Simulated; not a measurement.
```yaml
crystal:
  periodic: [false, false, false]
  atoms:
    - {symbol: Co, position_ang: [-0.840597, -0.038982, -0.871871]}
    - {symbol: N, position_ang: [-0.809156, -0.059275, 1.273822]}
    - {symbol: C, position_ang: [-0.732699, 1.158830, 1.959576]}
    - {symbol: C, position_ang: [-0.766113, 1.162514, 3.306647]}
    - {symbol: C, position_ang: [-0.984443, 0.026533, 4.076279]}
    - {symbol: C, position_ang: [-1.146934, -1.166248, 3.326092]}
    - {symbol: C, position_ang: [-1.060451, -1.197164, 1.990906]}
    - {symbol: H, position_ang: [-0.551121, 2.031364, 1.320259]}
    - {symbol: H, position_ang: [-0.618597, 2.197182, 3.788832]}
    - {symbol: H, position_ang: [-1.114707, 0.067072, 5.169692]}
    - {symbol: H, position_ang: [-1.335620, -2.097512, 3.863510]}
    - {symbol: H, position_ang: [-1.164253, -2.090870, 1.309188]}
    - {symbol: N, position_ang: [1.312426, 0.047897, -0.820343]}
    - {symbol: C, position_ang: [1.961530, -1.099152, -0.623714]}
    - {symbol: C, position_ang: [3.337801, -1.133184, -0.671677]}
    - {symbol: C, position_ang: [4.042218, 0.040795, -0.975435]}
    - {symbol: C, position_ang: [3.298367, 1.268813, -1.096371]}
    - {symbol: C, position_ang: [1.907061, 1.168276, -1.073022]}
    - {symbol: H, position_ang: [1.281335, -1.982359, -0.518780]}
    - {symbol: H, position_ang: [3.905631, -2.090746, -0.627782]}
    - {symbol: H, position_ang: [5.179156, 0.014179, -1.018859]}
    - {symbol: H, position_ang: [3.863962, 2.157868, -1.356399]}
    - {symbol: H, position_ang: [1.308495, 2.117964, -1.167063]}
    - {symbol: O, position_ang: [-2.823300, 0.484851, -0.732050]}
    - {symbol: C, position_ang: [-3.107623, 1.729918, -0.899554]}
    - {symbol: O, position_ang: [-4.360421, 2.199770, -0.948946]}
    - {symbol: C, position_ang: [-1.961899, 2.703439, -1.111281]}
    - {symbol: O, position_ang: [-2.011170, 3.909807, -1.316248]}
    - {symbol: O, position_ang: [-0.771839, 2.039802, -0.978046]}
    - {symbol: O, position_ang: [-0.896868, -2.134158, -0.735568]}
    - {symbol: C, position_ang: [-0.999736, -2.820832, -1.871401]}
    - {symbol: O, position_ang: [-1.189956, -3.860722, -2.031265]}
    - {symbol: C, position_ang: [-0.833584, -1.799168, -3.064211]}
    - {symbol: O, position_ang: [-0.801100, -2.238261, -4.244313]}
    - {symbol: O, position_ang: [-0.763070, -0.600788, -2.814224]}
basis:
  gaussian: {orbitals: pcseg-2, fitting: {mean_field: def2-universal-jkfit}}
total_charge: -2
magnetization: {spin_polarized: true, initial_magnetization: 3}
hamiltonian: {xc: {name: CAM-B3LYP}, pseudopotentials: {relativity: none}}
scf: {omitted_lower_state_checks: [starts]}
output: {forces: true}
```

```sh
$ dft run in.yaml --threads 2 --pin off --events-out ev --progress --plain --max-ram 32768MiB --backend cuda --devices 0, --max-vram 18GiB
```

Output, abridged:

```
Functional definition: CAM-B3LYP
2264 factors; integrals over basis functions are off by at most 1.1e0 eV
2264 factors; integrals over basis functions are off by at most 2.0e-6 eV
mean field evaluation 1: about -71597.4374 eV, gradient 1.4e2 eV
mean field evaluation 2: about -71028.9450 eV, gradient 4.3e2 eV
mean field evaluation 4: about -71655.5580 eV, gradient 5.9e1 eV
mean field evaluation 8: about -71669.4785 eV, gradient 1.4e0 eV
mean field evaluation 16: about -71669.5134 eV, gradient 9.1e-2 eV
mean field evaluation 32: about -71669.5198 eV, gradient 1.2e-5 eV
mean field -71669.51975204 eV, -2633.8062715421 hartree, gradient 1.2e-5 eV, S^2 3.760744; 0 other end points of the search recorded, 0 dependent functions left out
reference -71669.52002010 eV, -2633.8062813930 hartree; 102, 99 occupied and 814, 817 virtual orbitals, 2264 factors
Total energy: -71669.52002010 eV, -2633.8062813930 hartree
Atom 0 at    -0.840597    -0.038982    -0.871871 Å, force    -0.506019    -0.022304    -0.235031 eV/Å
Atom 1 at    -0.809156    -0.059275     1.273822 Å, force    -0.455628     1.279318     1.973136 eV/Å
Atom 2 at    -0.732699     1.158830     1.959576 Å, force     0.534145    -3.139796    -2.775248 eV/Å
Atom 3 at    -0.766113     1.162514     3.306647 Å, force     0.111451     2.678100     2.807664 eV/Å
Atom 4 at    -0.984443     0.026533     4.076279 Å, force    -0.363331    -0.714845    -1.330132 eV/Å
Atom 5 at    -1.146934    -1.166248     3.326092 Å, force    -0.187645     0.033089     3.583038 eV/Å
Atom 6 at    -1.060451    -1.197164     1.990906 Å, force     0.587701     1.085648    -3.732877 eV/Å
Atom 7 at    -0.551121     2.031364     1.320259 Å, force    -0.226900    -0.436821     0.286090 eV/Å
Atom 8 at    -0.618597     2.197182     3.788832 Å, force    -0.347842    -1.770757    -0.500413 eV/Å
Atom 9 at    -1.114707     0.067072     5.169692 Å, force     0.278816    -0.101888    -0.745476 eV/Å
Atom 10 at    -1.335620    -2.097512     3.863510 Å, force    -0.015641     0.217920    -0.140332 eV/Å
Atom 11 at    -1.164253    -2.090870     1.309188 Å, force     0.129056     0.894639     0.938449 eV/Å
Atom 12 at     1.312426     0.047897    -0.820343 Å, force    -1.256859    -1.264768     0.257593 eV/Å
Atom 13 at     1.961530    -1.099152    -0.623714 Å, force    -0.547256    -0.274780    -0.287837 eV/Å
Atom 14 at     3.337801    -1.133184    -0.671677 Å, force     1.362878    -0.463948    -0.703630 eV/Å
Atom 15 at     4.042218     0.040795    -0.975435 Å, force    -0.133601     1.167131     0.672847 eV/Å
Atom 16 at     3.298367     1.268813    -1.096371 Å, force     1.614514    -2.539155    -0.569587 eV/Å
Atom 17 at     1.907061     1.168276    -1.073022 Å, force     1.412657     2.915453     0.273021 eV/Å
Atom 18 at     1.281335    -1.982359    -0.518780 Å, force     0.805677     0.803380     0.116230 eV/Å
Atom 19 at     3.905631    -2.090746    -0.627782 Å, force    -0.683308     0.797123     0.192208 eV/Å
Atom 20 at     5.179156     0.014179    -1.018859 Å, force    -1.680756     0.161662    -0.069175 eV/Å
Atom 21 at     3.863962     2.157868    -1.356399 Å, force    -0.470320     0.122083     0.180124 eV/Å
Atom 22 at     1.308495     2.117964    -1.167063 Å, force     0.155785    -1.466243    -0.065610 eV/Å
Atom 23 at    -2.823300     0.484851    -0.732050 Å, force    -0.424604     2.068344    -0.103512 eV/Å
Atom 24 at    -3.107623     1.729918    -0.899554 Å, force    -5.908418    -0.297642    -0.414590 eV/Å
Atom 25 at    -4.360421     2.199770    -0.948946 Å, force     4.982154    -1.597835     0.364219 eV/Å
Atom 26 at    -1.961899     2.703439    -1.111281 Å, force     4.028961    -0.676591     0.357448 eV/Å
Atom 27 at    -2.011170     3.909807    -1.316248 Å, force    -0.616782    -0.991855     0.155765 eV/Å
Atom 28 at    -0.771839     2.039802    -0.978046 Å, force    -2.345821     1.593521    -0.245919 eV/Å
Atom 29 at    -0.896868    -2.134158    -0.735568 Å, force     0.120031    -0.795402     0.210233 eV/Å
Atom 30 at    -0.999736    -2.820832    -1.871401 Å, force     2.911337    18.397919     2.588217 eV/Å
Atom 31 at    -1.189956    -3.860722    -2.031265 Å, force    -3.030503   -17.643589    -2.132154 eV/Å
Atom 32 at    -0.833584    -1.799168    -3.064211 Å, force    -0.144542    -2.140011    -3.242176 eV/Å
Atom 33 at    -0.801100    -2.238261    -4.244313 Å, force     0.007231    -0.397941     1.231867 eV/Å
Atom 34 at    -0.763070    -0.600788    -2.814224 Å, force     0.303384     2.520839     1.105552 eV/Å
Dipole moment:     3.196897    -0.194090     3.243461 e Å
Checks for a lower state left out: starts
```

Hardware: 2 threads of AMD EPYC 7R13 on a shared host and a share (18 GiB) of an NVIDIA H100 80GB HBM3. Wall time 49 s, peak host memory 1.9 GiB.

A multiply charged anion in the gas phase is held together partly by the finite basis. The highest occupied level of an anion often lies above zero with these methods, and sets without diffuse functions describe the outer electron poorly.

The dipole of an ion depends on the origin.
